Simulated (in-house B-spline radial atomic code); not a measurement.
**Ionising Mt8+ with different functionals**

Computed with a radial B-spline atomic code at the basis-set limit: scalar-relativistic (spin-free X2C) Hamiltonian, Fermi nucleus of rms radius 6.01962 fm, spin-polarised at highest spin, spherical fractional occupations for the functionals, the average over the highest-spin determinants for Hartree-Fock. The ionisation energy is the difference of two self-consistent energies, [Rn] 5f14 6d1 → [Rn] 5f14, without Breit or QED terms; ε is the level of the shell that loses the electron (its least bound occupied spin orbital). There is no spin-orbit coupling in this Hamiltonian.

Hybrids are left out here: with spherical fractional occupations of an open shell their exact exchange keeps a self-interaction that integer-occupation calculations don't have.

```tsv
method	rung	ΔSCF (eV)	-ε(6d) (eV)
Hartree-Fock	Hartree-Fock	106.87	107.22
LDA VWN5	LDA	108.49	101.31
LDA PW92	LDA	108.48	101.30
LDA exchange-only	LDA	106.86	99.75
PBE	GGA	108.04	100.88
PBEsol	GGA	108.07	100.94
BLYP	GGA	108.06	100.85
RPBE	GGA	107.90	100.75
PW91	GGA	108.17	101.00
BP86	GGA	108.06	100.95
AM05	GGA	108.07	100.95
OLYP	GGA	108.20	101.03
TPSS	meta-GGA	107.78	100.66
SCAN	meta-GGA	108.34	101.26
r2SCAN	meta-GGA	107.50	100.60
revTPSS	meta-GGA	107.75	100.66
```

Task: How do they compare with the NIST value?

Result: NIST lists 109 eV ± 2.2 (tabulated theory, ground level to ground level). Errors run from -2.14 to -0.51 eV; all lie within about twice that uncertainty, so the table can't rank the methods. Hartree-Fock also lacks correlation.

Timing: 16 timed runs behind this took 0.35 to 0.7 s of wall time each (median 0.39 s), on one thread (processor not recorded).
